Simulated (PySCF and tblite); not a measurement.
Results of a calculation; reference values are marked as such.
5 regioisomers of C5H8GeN2:

```csv
isomer,SMILES
A,[CH3:1][c:2]1[n:3][cH:4][c:5]([GeH3:6])[cH:7][n:8]1
B,[CH3:1][c:2]1[n:3][cH:4][n:5][cH:6][c:7]1[GeH3:8]
C,[CH3:1][c:2]1[cH:3][c:4]([GeH3:5])[n:6][cH:7][n:8]1
D,[CH3:1][c:2]1[cH:3][n:4][c:5]([GeH3:6])[n:7][cH:8]1
E,[CH3:1][c:2]1[n:3][cH:4][cH:5][c:6]([GeH3:7])[n:8]1
```

Each isomer is a Boltzmann average at 298.15 K over at most 2 conformers: GFN2-xTB geometries, energies PBE0/def2-SVP (IEF-PCM, water) (D3(BJ) added where defined), GFN2-xTB thermal terms. Programs: PySCF with density fitting and tblite.

Problem. Rank the isomers by free energy at 298.15 K.

Solution. 
```json
{"isomer": "A", "ΔG (kcal/mol)": "0.0", "ΔE, lowest conformer": "0.2", "conformers": "1", "largest weight %": "100", "rms dipole (D)": "1.74"}
{"isomer": "B", "ΔG (kcal/mol)": "0.7", "ΔE, lowest conformer": "0.0", "conformers": "1", "largest weight %": "100", "rms dipole (D)": "3.00"}
{"isomer": "E", "ΔG (kcal/mol)": "1.8", "ΔE, lowest conformer": "2.4", "conformers": "1", "largest weight %": "100", "rms dipole (D)": "1.96"}
{"isomer": "C", "ΔG (kcal/mol)": "2.0", "ΔE, lowest conformer": "2.4", "conformers": "1", "largest weight %": "100", "rms dipole (D)": "3.29"}
{"isomer": "D", "ΔG (kcal/mol)": "4.5", "ΔE, lowest conformer": "4.6", "conformers": "1", "largest weight %": "100", "rms dipole (D)": "4.30"}
```

At least one structure keeps an imaginary mode at the tight-binding level.

Run time: the calculation behind this (16 atoms in its input) took 5.9 min of wall time on one thread of Arm Neoverse N1, with a peak memory of 0.96 GiB. The host was shared, so the time is rough.
